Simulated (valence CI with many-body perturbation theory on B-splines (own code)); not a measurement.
## Bk⁷⁶⁺: calculated level list

Computed by configuration interaction combined with many-body perturbation theory (CI+MBPT): three valence electrons over a frozen Dirac-Fock core [Ar], radial functions for each j: 7 s, 7 p, 8 d, 6 f, 4 g, 1 h, with the one-electron correlation potential Σ1 (screened to all orders), the two-electron term Σ2, the three-electron term Σ3, Breit, model QED; selected single and double excitations, second order for the rest, scaled by the run's own slope (own B-spline code, finite nucleus).

No measured spectrum was set against this ion. As an estimate, large intervals hold to a few tenths of a per cent, small ones and those within an open d or f shell to about a per cent. Only levels of the ground parity were solved; by the run's estimate the other parity begins above the list, which can be wrong where configurations are misplaced.

Levels 1 to 7 of 7, with energies above the lowest level, (3d3/2^3) J=3/2. "Leading %" is the weight of the configuration and term that name the level; weights of strongly mixed levels are sums over their largest components and can fall short, so below about 35 % the name and the second component can differ from the true leading terms, or belong to a minority configuration. In the jj column 3d3/2^4 stands for four electrons in 3d with j = 3/2. Lifetimes count E1, E2, E3, M1 and M2 decay at the calculated energies, and are blank where another channel may lead or the interval is too uncertain; long ones can be off by a factor of two.

```csv
No.,Configuration,Term,J,E (cm⁻¹),Leading %,Leading jj,Lifetime
1,3d3,2D,3/2,0,44,3d3/2^3 (100 %),
2,3d3,4F,5/2,2024700,77,3d3/2^2 3d5/2 (100 %),5.80 ns
3,3d3,4P,3/2,2092300,38,3d3/2^2 3d5/2 (100 %),7.45 ns
4,3d3,2H,9/2,2118600,50,3d3/2^2 3d5/2 (100 %),
5,3d3,2G,7/2,2135500,51,3d3/2^2 3d5/2 (100 %),12.3 μs
6,3d3,4P,1/2,2153400,55,3d3/2^2 3d5/2 (100 %),20.4 ns
7,3d3,2D,5/2,2442400,54,3d3/2^2 3d5/2 (100 %),105 ns
```

The ionisation energy to 3d2 3F_2 of the next ion comes out as 10073 eV (NIST: 10070 ± 110 eV (theoretical)). All 7 levels together are meant to be complete up to 2540100 cm⁻¹.

The calculation behind this took 14 s (wall time) on one thread of Arm Neoverse V2. The host was shared with other jobs, which can slow a run.
